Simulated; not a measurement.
The numbers below are computed, except where a source is named.
All-electron atom: the einsteinium ion Es97+ in [He]. Code: a radial shooting solver on a logarithmic mesh with Libxc functionals. Model: Dirac Kohn-Sham, relativistic LDA (MacDonald-Vosko exchange, VWN5 correlation), spin-unpolarised, spherical densities, finite nucleus; Fermi nuclear charge, rms radius 5.85 fm (estimated from 0.836 A^(1/3) + 0.57 fm).

Normalised radial functions P(r) = r R(r) (large component), r in bohr:

r	1s1/2
0.0009127	3.1989
0.001133	3.6417
0.001417	4.1414
0.001759	4.6561
0.002183	5.1917
0.002731	5.7501
0.003389	6.2646
0.004207	6.7194
0.005263	7.0796
0.006531	7.2648
0.008106	7.2349
0.01014	6.9262
0.01259	6.3347
0.01562	5.4691
0.01954	4.3530
0.02426	3.1892
0.0301	2.0905
0.03766	1.1656
0.04674	0.5568

1s1/2: eigenvalue -153315 eV, 0 radial nodes, <r> = 0.0122 bohr, 90 % of the charge inside 0.0228 bohr.

Time and hardware: the calculation behind this took 0.02 s of wall time on one thread (processor not recorded).
